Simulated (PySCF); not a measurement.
Isomers of C7H12BN. Computed with PySCF, PBE0-D3(BJ)/def2-SVP geometry optimisation, gas phase. One conformer each; no zero-point energy, no entropy. No frequencies were run at this level. Point groups hold within 0.08 Å.

Question: Order them by energy at this level, lowest first, and give relative energies in kcal/mol.
A. `CB(C(=C(C)C)C#N)C`
B. `[BH2:1][c:2]1[cH:3][cH:4][cH:5][n:6]1[CH:7]([CH3:8])[CH3:9]` with C5–N6–C7–C8 62°
C. `[CH3:1][C:2]#[C:3][BH2-:4][N+:5]#[C:6][CH2:7][CH2:8][CH3:9]` with C6–C7–C8–C9 180°
D. `[N:1]#[C:2][CH2:3][B:4]1[CH2:5][CH2:6][CH2:7][CH2:8][CH2:9]1` with C2–C3–B4–C5 -12°, C3–B4–C5–C6 -160°, B4–C5–C6–C7 -40°, C5–C6–C7–C8 59°, C6–C7–C8–C9 -60°
E. `[CH3:1][C@@H:2]1[CH2:3][CH2:4][CH2:5][CH2:6][B:7]1[C:8]#[N:9]` with C1–C2–C3–C4 -176°, C2–C3–C4–C5 60°, C3–C4–C5–C6 -59°, C4–C5–C6–B7 40°
F. `[CH3:1][CH:2]1[CH2:3][CH2:4][B:5]([C:6]#[N:7])[CH2:8][CH2:9]1` with C1–C2–C3–C4 176°, C2–C3–C4–B5 40°, C3–C4–B5–C6 166°, C4–B5–C8–C9 20°
G. `[CH3:1][CH2:2][BH2-:3][n+:4]1[cH:5][cH:6][cH:7][cH:8][cH:9]1` with C1–C2–B3–N4 180°, C2–B3–N4–C5 88°

Answer: F (0.0), E (1.6), D (3.3), G (4.3), B (11.6), A (17.4), C (56.9).

As drawn, the highest has a B–N bond, which the lowest lacks. Neighbours under 2.5 kcal/mol apart (CC1CCB(C#N)CC1 and C[C@@H]1CCCCB1C#N; C[C@@H]1CCCCB1C#N and N#CCB1CCCCC1; N#CCB1CCCCC1 and CC[BH2-][n+]1ccccc1) can change places with a better method, another conformer or zero-point energy.

```csv
SMILES,E (Eh),E rel (kcal/mol),dipole (D),point group,"A, B, C (MHz)"
CC1CCB(C#N)CC1,-352.91633,0.0,3.78,Cs,"4063, 876.0, 748.7"
C[C@@H]1CCCCB1C#N,-352.91372,1.6,3.72,C1,"2357, 1268, 866.9"
N#CCB1CCCCC1,-352.91107,3.3,4.18,C1,"3420, 912.7, 751.1"
CC[BH2-][n+]1ccccc1,-352.90942,4.3,6.64,Cs,"4239, 856.1, 776.6"
Bc1cccn1C(C)C,-352.89792,11.6,2.88,Cs,"2533, 1362, 1097"
CB(C)C(C#N)=C(C)C,-352.88860,17.4,4.60,C1,"1745, 1438, 854.9"
CC#C[BH2-][N+]#CCCC,-352.82573,56.9,8.00,Cs,"2484, 564.3, 467.0"
```

Q: How do the relative energies change in single points at PBE0/pcSseg-1 (no added dispersion term) on the same geometries?

A: 
```tsv
SMILES	PBE0-D3(BJ)/def2-SVP (kcal/mol)	PBE0/pcSseg-1 (kcal/mol)	shift
CC1CCB(C#N)CC1	0.0	0.0	0.0
C[C@@H]1CCCCB1C#N	1.6	1.9	+0.3
N#CCB1CCCCC1	3.3	3.8	+0.5
CC[BH2-][n+]1ccccc1	4.3	6.8	+2.5
Bc1cccn1C(C)C	11.6	14.7	+3.1
CB(C)C(C#N)=C(C)C	17.4	15.9	-1.5
CC#C[BH2-][N+]#CCCC	56.9	54.5	-2.4
```

Each column counts from its own lowest isomer. The order is unchanged; the largest shift is 3.1 kcal/mol.

Q: As an exercise, what shares would exp(−E/RT) give at 500 K from these electronic energies alone (no entropy, no degeneracies)?

A: RT = 0.994 kcal/mol: CC1CCB(C#N)CC1 80.5 %, C[C@@H]1CCCCB1C#N 15.5 %, N#CCB1CCCCC1 2.9 %, CC[BH2-][n+]1ccccc1 1.0 %, Bc1cccn1C(C)C under 0.1 %, CB(C)C(C#N)=C(C)C under 0.1 %, CC#C[BH2-][N+]#CCCC under 0.1 %.

Wall times with 21 atoms in the input: PBE0/pcSseg-1 NMR shielding (7 runs), 28 s to 2.3 min each; PBE0-D3(BJ)/def2-SVP geometry optimisation (7 runs), 54 s to 14 min each. They ran on one thread of various Arm Neoverse and Intel Xeon processors. The times give a sense of scale, and aren't a controlled comparison. The hosts were shared, so the times are rough.
